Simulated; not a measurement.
Question: These are the eigenvalues of the occupied orbitals of an atom or ion with whole-number occupations (eV). Method: scalar-relativistic Kohn-Sham, r2SCAN, spin-polarised, spherical densities, finite nucleus; meta-GGA in the generalised Kohn-Sham scheme; Fermi nuclear charge, rms radius of each element as measured or else 0.836 A^(1/3) + 0.57 fm; computed with a radial shooting solver on a logarithmic mesh with Libxc functionals.

orbital  eigenvalue
1s down   -119153.9
1s up     -119153.9
2s down   -22406.44
2s up     -22406.43
2p down   -18553.23
2p up     -18553.22
3s up     -5690.289
3s down   -5689.674
3p up     -4619.601
3p down   -4618.962
3d up     -3701.169
3d down   -3700.689
4s up     -1465.601
4s down   -1465.301
4p up     -1114.687
4p down   -1114.488
4d up     -764.2350
4d down   -763.9942
4f up     -395.4427
4f down   -394.9293
5s up     -326.1981
5s down   -324.3926
5p up     -217.9404
5p down   -215.3431
5d up     -103.7388
5d down   -100.3656
6s up      -49.3661
6s down    -46.2054
6p up      -23.4461
6p down    -21.1472
7s up       -4.0306
7s down     -3.5910
5f up       -2.2826

Which element is it, and in what charge state? The configuration may be excited. Open shells, if any, are filled with parallel spins first.

Answer: Z = 93, neptunium, charge 0: Np in [Rn] 5f5 7s2. The list shows which subshells hold electrons but not how many an open one holds; the 1s level, -4378.8 hartree, gives Z - s = 93.6 by -(Z - s)^2/2, which with screening and relativity narrows Z to a few neighbours, and the depths of the outer levels then fix element, charge and occupations together.

Timing: the calculation behind this took 0.3 s (wall time) on one thread (processor not recorded).
